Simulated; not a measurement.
Consider the redistribution: `N[SiH](Cl)[AlH][OH]` + `[SiH3]CO[SiH3]` → `[OH][AlH][CH2]O[SiH3]` + `N[SiH]([SiH3])Cl`.

Isolated molecules relaxed with PBE0-D4/def2-TZVP; ΔE leaves out vibrations. CCSD(T)/CBS is the MP2 limit (def2-TZVPP, def2-QZVPP) plus CCSD(T) − MP2 in def2-TZVPP, frozen cores. Functionals use def2-TZVPP. B3LYP here is the variant with VWN-RPA as its local correlation; programs differ in this. One conformer a species, not always the lowest.

| level | ΔE (kJ/mol) | difference from CCSD(T)/CBS |
| --- | --- | --- |
| r2SCAN-D4 | -7.9 | -7.3 |
| ωB97X-V | -0.1 | 0.5 |
| ωB97M-V | -3.7 | -3.1 |
| B2PLYP | 4.1 | 4.7 |
| PBE | -3.7 | -3.1 |
| r2SCAN | -7.4 | -6.8 |
| PBE0 | -1.7 | -1.1 |
| B3LYP | 6.4 | 7.0 |
| MP2/def2-TZVPP | 0.1 | 0.7 |
| SCS-MP2/def2-TZVPP | 4.2 | 4.8 |
| CCSD/def2-TZVPP | 3.4 | 4.0 |
| CCSD(T)/def2-TZVPP | 0.3 | 0.9 |
| HF/def2-QZVPP | 20.0 | 20.6 |
| MP2/def2-QZVPP | -0.5 | 0.1 |
| HF/CBS(def2) | 20.0 | 20.6 |
| CCSD/CBS(def2) | 2.5 | 3.1 |
| CCSD(T)/CBS | -0.6 | 0 |

Largest T1 diagnostic among the species: 0.013.

In def2-TZVPP, CCSD(T) changes the Hartree–Fock value by −19.8 kJ/mol (the triples alone add −3.1 kJ/mol) and MP2 changes it by −20.1 kJ/mol. The D4 term adds −4.1 kJ/mol with B3LYP and −2.1 kJ/mol with PBE0; it sums over pairs of atoms, weighted by their polarisabilities, and B3LYP, whose exchange is more repulsive, gets the larger term.

CCSD(T)/CBS has its own doubt, a few kJ/mol and more with outer-core shells, so smaller differences from it don't rank the levels.

Wall-clock times of runs on species here (10 to 12 atoms): PBE0-D4/def2-TZVPP single point (4 runs), 2.5 to 5.5 s each; B97M-V/def2-TZVPP single point (3 runs), 7 to 18 s each; MP2/def2-QZVPP single point (4 runs), 19 to 33 s each; PBE0-D4/def2-TZVP vibrational analysis (3 runs), 1.8 to 3.4 min each. They ran on 2 to 4 threads of various AMD EPYC, Arm Neoverse and Intel Xeon processors (where recorded). Some hosts were shared with other jobs. The program was a development build.
